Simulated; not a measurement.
Program: an electronic-structure code. Geometries: PBE0-D4/def2-TZVP. ΔE: electronic, gas phase. CCSD(T)/CBS is the MP2 limit (def2-TZVPP, def2-QZVPP) plus CCSD(T) − MP2 in def2-TZVPP, frozen cores. This one scheme is used for every species. DFT in def2-TZVPP. Scalar relativity is left out up to krypton.

Consider the formal exchange of groups at a Zn–Si bond: `C[SiH](F)[ZnH]` + `BCl` → `Cl[BH][ZnH]` + `C[SiH2]F`.

| species | r2SCAN energy (Eh) |
| --- | --- |
| `C[SiH](F)[ZnH]` | -2209.86574 |
| `BCl` | -486.23540 |
| `Cl[BH][ZnH]` | -2265.59584 |
| `C[SiH2]F` | -430.49556 |

Work out ΔE.

ΔE = (-2265.59584) + (-430.49556) − (-2209.86574) − (-486.23540) = 0.00974 Eh = +25.6 kJ/mol. CCSD(T)/CBS gives +22.9 kJ/mol.

Largest T1 diagnostic among the species: 0.015.

In def2-TZVPP, CCSD(T) changes the Hartree–Fock value by −4.4 kJ/mol (the triples alone add −0.4 kJ/mol) and MP2 changes it by −5.1 kJ/mol.

Wall times of runs on species here: PBE0-D4/def2-TZVP vibrational analysis (3 runs), 3.1 to 59 s each. They ran on 2 threads of AMD EPYC 7R13 or Arm Neoverse V1 (where recorded). Some shared hosts; development build.
